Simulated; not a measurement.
Question: Predict a relaxed structure of CrCl tetrapyrazinoporphyrazine (C24H8ClCrN16), charge 0, quartet, at r2SCAN-D4/def2-SVP.

Answer: 
Cartesian coordinates in Å:
```
C -4.6146 4.0319 1.9612
C -4.2335 4.7756 0.8174
N -3.2602 4.3958 -0.0105
C -2.6873 3.2446 0.3419
C -3.0664 2.5049 1.4793
N -4.0347 2.8844 2.3135
C -2.2107 1.3226 1.5195
N -2.2852 0.3971 2.4532
C -1.5061 -0.6635 2.4974
N -0.5014 -1.0136 1.6179
C 0.0699 -2.2040 2.0210
N 1.0519 -2.8649 1.4442
C 1.6614 -2.4626 0.3486
N 1.4094 -1.3252 -0.3921
C 2.2681 -1.2788 -1.4720
N 2.3365 -0.3579 -2.4106
C 1.5608 0.7054 -2.4519
N 0.5608 1.0592 -1.5685
C -0.0148 2.2462 -1.9752
N -1.0000 2.9047 -1.4012
C -1.6038 2.5068 -0.3008
N -1.3491 1.3714 0.4420
C 0.6619 2.6946 -3.1886
N 0.4530 3.7849 -3.9269
C 1.2646 3.8716 -4.9809
C 2.2543 2.9035 -5.2807
N 2.4642 1.8179 -4.5360
C 1.6463 1.7319 -3.4867
C 3.1376 -2.4506 -1.4203
N 4.1193 -2.8199 -2.2433
C 4.7038 -3.9638 -1.8870
C 4.3227 -4.7075 -0.7432
N 3.3447 -4.3310 0.0809
C 2.7586 -3.1902 -0.2828
C -0.5971 -2.6450 3.2426
N -0.3775 -3.7271 3.9898
C -1.1877 -3.8125 5.0451
C -2.1778 -2.8447 5.3444
N -2.3895 -1.7606 4.5981
C -1.5818 -1.6825 3.5403
H -5.4234 4.4008 2.6038
H -4.7502 5.7144 0.5834
H 1.1437 4.7446 -5.6339
H 2.8918 3.0346 -6.1636
H 5.5190 -4.3278 -2.5243
H 4.8457 -5.6414 -0.5039
H -1.0628 -4.6823 5.7016
H -2.8116 -2.9728 6.2304
Cr -0.1351 -0.1035 -0.1124
Cl -1.5877 -1.2160 -1.3200
```
Point group C4v (tolerance 0.1 Å). The metal has 5 neighbours: N 1.99 Å, N 1.99 Å, N 1.99 Å, N 1.99 Å, Cl 2.19 Å. This is one stationary point.

Single mean-field runs in def2-SVP are fitted with def2-universal-jkfit.

Cost: the r2SCAN-D4/def2-SVP relaxation behind this (50 atoms in its input) took 94 s of wall time on one NVIDIA H100 GPU, with 2 threads of AMD EPYC 7R13. Launch command: `dft run in.yaml --threads 2 --pin off --events-out ev --progress --plain --max-ram 22528MiB --backend cuda --devices 0, --max-vram 18GiB`. The host and GPU were shared with other jobs. The program was a development build.
